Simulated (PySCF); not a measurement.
C6H9ClO2.
SMILES with atom numbers: `[CH3:1][CH2:2]/[C:3](=[CH:4]/[C:5](=[O:6])[Cl:7])[O:8][CH3:9]` (hydrogens: H10, H11, H12 on C1; H13, H14 on C2; H15 on C4; H16, H17, H18 on C9)

The same species was optimised twice, with GFN2-xTB and with PBE0-D3(BJ)/def2-SVP (PySCF), and the same property calculations (PySCF, gas phase) were run on both structures.

| coordinate | GFN2-xTB | PBE0-D3(BJ)/def2-SVP | change |
| --- | --- | --- | --- |
| C5–Cl7 (Å) | 1.804 | 1.824 | +0.020 |
| C4–C5 (Å) | 1.432 | 1.450 | +0.018 |
| C1–C2 (Å) | 1.522 | 1.517 | -0.005 |
| C3–O8 (Å) | 1.335 | 1.330 | -0.005 |
| O8–C9 (Å) | 1.409 | 1.406 | -0.003 |
| C3=C4 (Å) | 1.359 | 1.362 | +0.003 |
| C5=O6 (Å) | 1.189 | 1.187 | -0.002 |
| C2–C3 (Å) | 1.502 | 1.501 | -0.001 |
| C3–C4–C5 (°) | 122.3 | 123.8 | +1.5 |
| O6–C5–Cl7 (°) | 118.3 | 119.4 | +1.1 |
| C4–C3–O8 (°) | 118.2 | 119.2 | +1.0 |
| C4–C5–O6 (°) | 131.5 | 130.6 | -0.9 |
| C1–C2–C3 (°) | 115.5 | 116.3 | +0.8 |
| C2–C3–O8 (°) | 119.1 | 118.4 | -0.7 |
| C3–O8–C9 (°) | 121.7 | 122.2 | +0.5 |
| C2–C3–C4 (°) | 122.7 | 122.4 | -0.3 |
| C1–C2–C3–C4 (°) | 1 | 0 | -1 |
| C3–C4–C5–O6 (°) | 0 | 0 | 0 |
| C2–C3–O8–C9 (°) | 0 | 1 | +1 |

Rotational constants: A = 2021, B = 807.5, C = 583.3 MHz (GFN2-xTB) against A = 2018, B = 791.0, C = 574.4 MHz (PBE0-D3(BJ)/def2-SVP).

On the GFN2-xTB structure: HOMO (eV) -7.24 [PBE0/pcSseg-1]; LUMO (eV) -1.38 [PBE0/pcSseg-1]; dipole (D) 7.16 [PBE0/pcSseg-1]; GIAO shielding of C1 (ppm) 175.8 [PBE0/pcSseg-1]; GIAO shielding of C2 (ppm) 160.7 [PBE0/pcSseg-1]; GIAO shielding of C3 (ppm) 3.9 [PBE0/pcSseg-1]; GIAO shielding of C4 (ppm) 82.6 [PBE0/pcSseg-1]; GIAO shielding of C5 (ppm) 20.1 [PBE0/pcSseg-1]; GIAO shielding of O6 (ppm) -209.7 [PBE0/pcSseg-1]; GIAO shielding of Cl7 (ppm) 478.6 [PBE0/pcSseg-1]; GIAO shielding of O8 (ppm) 172.6 [PBE0/pcSseg-1].

Problem. What do these properties become on the PBE0-D3(BJ)/def2-SVP structure?

Solution. 
```csv
property,level,on GFN2-xTB,on PBE0-D3(BJ)/def2-SVP,change
HOMO (eV),PBE0/pcSseg-1,-7.24,-7.22,+0.02
LUMO (eV),PBE0/pcSseg-1,-1.38,-1.39,-0.01
dipole (D),PBE0/pcSseg-1,7.16,7.18,+0.02
"energy, GFN2-xTB geometry as zero (kcal/mol)",PBE0/pcSseg-1,0.0,-0.5,-0.5
GIAO shielding of C1 (ppm),PBE0/pcSseg-1,175.8,174.0,-1.8
GIAO shielding of C2 (ppm),PBE0/pcSseg-1,160.7,159.6,-1.1
GIAO shielding of C3 (ppm),PBE0/pcSseg-1,3.9,5.8,+1.9
GIAO shielding of C4 (ppm),PBE0/pcSseg-1,82.6,81.3,-1.3
GIAO shielding of C5 (ppm),PBE0/pcSseg-1,20.1,19.2,-0.9
GIAO shielding of O6 (ppm),PBE0/pcSseg-1,-209.7,-207.4,+2.3
GIAO shielding of Cl7 (ppm),PBE0/pcSseg-1,478.6,469.0,-9.6
GIAO shielding of O8 (ppm),PBE0/pcSseg-1,172.6,175.1,+2.5
```

The heavy atoms differ by 0.031 Å rms after alignment. Among bonds between heavy atoms C5–Cl7 changes most (+0.020 Å). Changes are differences of the printed values. Neither structure is proved a minimum here.

Shape of the structure used: `[CH3:1][CH2:2]/[C:3](=[CH:4]/[C:5](=[O:6])[Cl:7])[O:8][CH3:9]`: C1–C2–C3–C4 0°, C3–C4–C5–O6 0°, C2–C3–O8–C9 1°.

Wall time of the runs with 18 atoms in the input: PBE0/pcSseg-1 NMR shielding (2 runs), 38 s to 2.4 min each; PBE0-D3(BJ)/def2-SVP geometry optimisation, 2 min. They ran on one thread of Arm Neoverse V2 (where recorded). The times give a sense of scale, and aren't a controlled comparison. Some hosts were shared with other jobs.
